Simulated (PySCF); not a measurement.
# Spinor energies of Sg¹⁰¹⁺ (seaborgium, charge +101)

Start: [He] 2s2 2p1; 2p3/2 filled at m_j = +3/2. Calculated with PySCF 2.14 in an uncontracted even-tempered set (15 s from 120 bohr⁻², ratio 2.4; 14 p from 150 bohr⁻², ratio 2.4; 5 d from 480 bohr⁻², ratio 2.6; 4 f from 720 bohr⁻², ratio 2.6): generalised Hartree-Fock with the X2C-1e Hamiltonian and a Gaussian nucleus; one run each with spin-orbit coupling (SO) screened by Boettger's factors, then bare. This is a chosen level, not necessarily the ground level.

| spinor shell | electrons | ε, screened SO (eV) | ε, bare SO (eV) | weight of nominal j (bare SO) | rms radius, bare SO (bohr) |
| --- | --- | --- | --- | --- | --- |
| 1s1/2 | 2 | -181115.3 | -181116.2 | 1.000 | 0.0120 |
| 2s1/2 | 2 | -46200.0 | -46200.3 | 1.000 | 0.0477 |
| 2p3/2 | 1 | -37275.3 | -37242.1 | 1.000 | 0.0496 |

```json
{"quantity": "E (hartree)", "screened SO": "-18413.20714", "bare SO": "-18411.98462"}
{"quantity": "M_J", "screened SO": "3/2", "bare SO": "3/2"}
{"quantity": "⟨J²⟩", "screened SO": "3.750", "bare SO": "3.750"}
{"quantity": "⟨L²⟩", "screened SO": "2.000", "bare SO": "2.000"}
{"quantity": "⟨S²⟩", "screened SO": "0.750", "bare SO": "0.750"}
```

Each row is a mean over spinors that exchange with the open shell spreads, by up to 107.53 eV (2s1/2).

Breit and QED terms are absent; they matter most for the inner s and p1/2 levels.

Densities and radii are taken from the X2C orbitals without a picture-change correction, which distorts them close to the nucleus.
